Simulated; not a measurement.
Values are calculated unless marked as measured or tabulated.
Problem. Isoelectronic series with 33 electrons, all held in the configuration [Ar] 3d10 4s2 4p3, which need not be the ground one along the series. Level of theory: Dirac Kohn-Sham, LDA (Slater exchange, Perdew-Wang correlation), spin-unpolarised, spherical densities, finite nucleus; open shells fill j = l - 1/2 first; Fermi nuclear charge, rms radius of each element as measured or else 0.836 A^(1/3) + 0.57 fm (a radial shooting solver on a logarithmic mesh with Libxc functionals). Total energies (hartree) and orbital eigenvalues (eV):

| ion | E (hartree) | 4p3/2 | 4p1/2 | 4s1/2 | 3d5/2 |
|---|---|---|---|---|---|
| As | -2257.87009 | -5.1893 | -5.4701 | -14.6139 | -40.4582 |
| Kr3+ | -2784.23448 | -43.1548 | -44.0662 | -59.2181 | -121.2819 |
| Mo9+ | -4021.15275 | -174.9119 | -178.3438 | -205.2339 | -377.2890 |
| Rh12+ | -4732.91941 | -265.7813 | -271.3406 | -304.1212 | -548.3928 |
| Cd15+ | -5508.03055 | -372.7746 | -381.2300 | -419.9673 | -747.3824 |
| Sb18+ | -6347.52643 | -495.7521 | -508.0415 | -552.8243 | -973.9755 |
| Xe21+ | -7252.57686 | -634.6577 | -651.9104 | -702.8450 | -1227.999 |
| La24+ | -8224.5058 | -789.4836 | -813.0462 | -870.2549 | -1509.341 |
| Nd27+ | -9264.7848 | -960.2539 | -991.7183 | -1055.338 | -1817.927 |
| Eu30+ | -10375.0156 | -1147.016 | -1188.251 | -1258.430 | -2153.710 |
| Dy33+ | -11557.0674 | -1349.834 | -1403.020 | -1479.927 | -2516.655 |
| Hf39+ | -14144.9940 | -1803.963 | -1889.061 | -1979.985 | -3323.963 |
| Re42+ | -15555.6891 | -2055.467 | -2161.380 | -2259.627 | -3768.308 |
| Pt45+ | -17047.8430 | -2323.411 | -2454.044 | -2559.841 | -4239.779 |
| Tl48+ | -18624.6739 | -2607.915 | -2767.765 | -2881.355 | -4738.378 |
| Po51+ | -20289.6837 | -2909.111 | -3103.348 | -3224.975 | -5264.109 |
| Fr54+ | -22046.8287 | -3227.136 | -3461.703 | -3591.606 | -5816.980 |
| Th57+ | -23900.8860 | -3562.138 | -3843.874 | -3982.313 | -6396.990 |
| Np60+ | -25857.6162 | -3914.266 | -4251.059 | -4398.353 | -7004.133 |
| Cm63+ | -27922.0193 | -4283.690 | -4684.623 | -4840.922 | -7638.424 |

Estimate the row of Tm36+.

Solution. E (hartree) -12813.0041; 4p3/2 -1568.785; 4p1/2 -1636.460; 4s1/2 -1720.280; 3d5/2 -2906.743.

Run times: 21 timed runs behind this took 0.08 to 0.1 s of wall time each (median 0.08 s), on one thread (processor not recorded).
